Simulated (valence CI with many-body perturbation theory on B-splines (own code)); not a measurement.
## Bk⁶³⁺: calculated level list

Method: valence CI with perturbative core correlation (CI+MBPT): six valence electrons over a frozen Dirac-Fock core [Ar] 3d10, radial functions for each j: 9 s, 9 p, 8 d, 6 f, 3 g, 1 h, with the one-electron correlation potential Σ1 (screened to all orders), the two-electron term Σ2, the three-electron term Σ3, Breit, model QED; selected single and double excitations, second order for the rest, scaled by the run's own slope (own B-spline code, finite nucleus).

No measured spectrum was set against this ion. As an estimate, large intervals hold to a few tenths of a per cent, small ones and those within an open d or f shell to about a per cent. Among the levels kept, up to 690 cm⁻¹ of a level comes from second order outside the variational space, and about a tenth of that is noise between levels of different J, which matters for small intervals.

Levels 1 to 41 of 41, with energies above the lowest level, (4s^2 4p1/2^2 4p3/2^2) J=2. "Leading %" is the weight of the configuration and term that name the level; weights of strongly mixed levels are sums over their largest components and can fall short, so below about 35 % the name and the second component can differ from the true leading terms, or belong to a minority configuration. In the jj column 3d3/2^4 stands for four electrons in 3d with j = 3/2. Lifetimes count E1, E2, E3, M1 and M2 decay at the calculated energies, and are blank where another channel may lead or the interval is too uncertain; long ones can be off by a factor of two.

| No. | Configuration | Term | J | E (eV) | Leading % | Leading jj | Lifetime |
| --- | --- | --- | --- | --- | --- | --- | --- |
| 1 | 4s2.4p4 | 3P | 2 | 0.00 | 67 | 4s^2 4p1/2^2 4p3/2^2 (100 %) |  |
| 2 | 4s2.4p4 | 1S | 0 | 13.14 | 65 | 4s^2 4p1/2^2 4p3/2^2 (99 %) | 101 ms |
| 3 | 4s2.4p3.4d | 3D° | 2 | 238.81 | 32 | 4s^2 4p1/2^2 4p3/2 4d3/2 (99 %) | 29.4 ps |
| 4 | 4s2.4p3.4d | 3P° | 0 | 243.29 | 64 | 4s^2 4p1/2^2 4p3/2 4d3/2 (100 %) | 1.19 s |
| 5 | 4s2.4p3.4d | 3D° | 1 | 244.56 | 34 | 4s^2 4p1/2^2 4p3/2 4d3/2 (99 %) | 12.5 ps |
| 6 | 4s2.4p3.4d | 3F° | 3 | 244.96 | 27 | 4s^2 4p1/2^2 4p3/2 4d3/2 (99 %) | 115 ps |
| 7 | 4s2.4p3.4d | 3F° | 4 | 323.14 | 51 | 4s^2 4p1/2^2 4p3/2 4d5/2 (100 %) | 343 ns |
| 8 | 4s2.4p3.4d | 3D° | 2 | 329.78 | 34 | 4s^2 4p1/2^2 4p3/2 4d5/2 (99 %) | 1.71 ps |
| 9 | 4s2.4p3.4d | 3D° | 3 | 344.43 | 45 | 4s^2 4p1/2^2 4p3/2 4d5/2 (98 %) | 574 fs |
| 10 | 4s2.4p3.4d | 3D° | 1 | 350.40 | 33 | 4s^2 4p1/2^2 4p3/2 4d5/2 (99 %) | 915 fs |
| 11 | 4s2.4p4 | 3P | 1 | 407.71 | 99 | 4s^2 4p1/2 4p3/2^3 (99 %) | 1.31 ns |
| 12 | 4s2.4p4 | 1D | 2 | 413.83 | 67 | 4s^2 4p1/2 4p3/2^3 (99 %) | 2.09 ns |
| 13 | 4s2.4p2.4d2 | 3F | 2 | 482.39 | 40 | 4s^2 4p1/2^2 4d3/2^2 (99 %) | 10.3 ps |
| 14 | 4s2.4p2.4d2 | 3P | 0 | 496.28 | 59 | 4s^2 4p1/2^2 4d3/2^2 (99 %) | 7.99 ps |
| 15 | 4s2.4p2.4d2 | 3F | 3 | 571.19 | 31 | 4s^2 4p1/2^2 4d3/2 4d5/2 (93 %) | 1.51 ps |
| 16 | 4s2.4p2.4d2 | 1G | 4 | 574.67 | 20 | 4s^2 4p1/2^2 4d3/2 4d5/2 (80 %) | 3.02 ps |
| 17 | 4s2.4p2.4d2 | 3P | 2 | 577.31 | 20 | 4s^2 4p1/2^2 4d3/2 4d5/2 (94 %) | 1.18 ps |
| 18 | 4s.4p5 | 3P° | 2 | 578.36 | 93 | 4s 4p1/2^2 4p3/2^3 (93 %) | 325 fs |
| 19 | 4s2.4p2.4d2 | 3P | 1 | 581.32 | 37 | 4s^2 4p1/2^2 4d3/2 4d5/2 (99 %) | 972 fs |
| 20 | 4s.4p5 | 1P° | 1 | 596.79 | 54 | 4s 4p1/2^2 4p3/2^3 (86 %) | 173 fs |
| 21 | 4s2.4p3.4f | 3F | 3 | 597.90 | 30 | 4s^2 4p1/2^2 4p3/2 4f5/2 (92 %) | 929 fs |
| 22 | 4s2.4p3.4f | 3F | 2 | 602.88 | 37 | 4s^2 4p1/2^2 4p3/2 4f5/2 (94 %) | 1.08 ps |
| 23 | 4s2.4p3.4f | 3D | 1 | 605.43 | 58 | 4s^2 4p1/2^2 4p3/2 4f5/2 (99 %) | 1.23 ps |
| 24 | 4s2.4p3.4f | 3G | 4 | 609.89 | 24 | 4s^2 4p1/2^2 4p3/2 4f5/2 (71 %) | 635 fs |
| 25 | 4s2.4p3.4f | 3G | 5 | 627.45 | 51 | 4s^2 4p1/2^2 4p3/2 4f7/2 (99 %) | 1.84 ps |
| 26 | 4s2.4p3.4f | 3F | 3 | 627.65 | 33 | 4s^2 4p1/2^2 4p3/2 4f7/2 (98 %) | 2.06 ps |
| 27 | 4s2.4p3.4f | 3F | 4 | 628.83 | 35 | 4s^2 4p1/2^2 4p3/2 4f7/2 (76 %) | 1.85 ps |
| 28 | 4s2.4p3.4f | 1D | 2 | 638.50 | 26 | 4s^2 4p1/2^2 4p3/2 4f7/2 (93 %) | 2.00 ps |
| 29 | 4s2.4p3.4d | 3F° | 2 | 639.70 | 44 | 4s^2 4p1/2 4p3/2^2 4d3/2 (99 %) | 45.5 ps |
| 30 | 4s2.4p3.4d | 5D° | 1 | 639.95 | 43 | 4s^2 4p1/2 4p3/2^2 4d3/2 (97 %) | 1.85 ps |
| 31 | 4s2.4p3.4d | 5D° | 0 | 640.99 | 54 | 4s^2 4p1/2 4p3/2^2 4d3/2 (98 %) | 14.8 ps |
| 32 | 4s2.4p3.4d | 3G° | 3 | 645.48 | 35 | 4s^2 4p1/2 4p3/2^2 4d3/2 (98 %) | 6.80 ps |
| 33 | 4s2.4p3.4d | 3G° | 4 | 650.62 | 50 | 4s^2 4p1/2 4p3/2^2 4d3/2 (99 %) | 5.20 ns |
| 34 | 4s2.4p3.4d | 3F° | 2 | 659.36 | 68 | 4s^2 4p1/2 4p3/2^2 4d3/2 (98 %) | 1.82 ps |
| 35 | 4s2.4p3.4d | 3D° | 3 | 671.42 | 37 | 4s^2 4p1/2 4p3/2^2 4d3/2 (98 %) | 96.7 fs |
| 36 | 4s2.4p2.4d2 | 3F | 4 | 673.19 | 28 | 4s^2 4p1/2^2 4d5/2^2 (88 %) | 456 fs |
| 37 | 4s2.4p3.4d | 3P° | 2 | 673.94 | 32 | 4s^2 4p1/2 4p3/2^2 4d3/2 (95 %) | 80.7 fs |
| 38 | 4s2.4p2.4d2 | 3P | 2 | 675.52 | 20 | 4s^2 4p1/2^2 4d5/2^2 (93 %) | 509 fs |
| 39 | 4s2.4p3.4d | 3P° | 1 | 676.50 | 38 | 4s^2 4p1/2 4p3/2^2 4d3/2 (92 %) | 67.3 fs |
| 40 | 4s2.4p3.4d | 3D° | 1 | 686.46 | 46 | 4s^2 4p1/2 4p3/2^2 4d3/2 (95 %) | 79.8 fs |
| 41 | 4s2.4p2.4d2 | 3P | 0 | 687.20 | 61 | 4s^2 4p1/2^2 4d5/2^2 (98 %) | 513 fs |

The ionisation energy to 4s2.4p3 2P°_3/2 of the next ion comes out as 4368.1 eV (NIST: 4365 ± 19 eV (theoretical)). All 41 levels together are meant to be complete up to 700.12 eV.

Time and hardware: the calculation behind this took 12 min on one thread of Intel Xeon at 2.3 GHz. The host was shared with other jobs, which can slow a run.
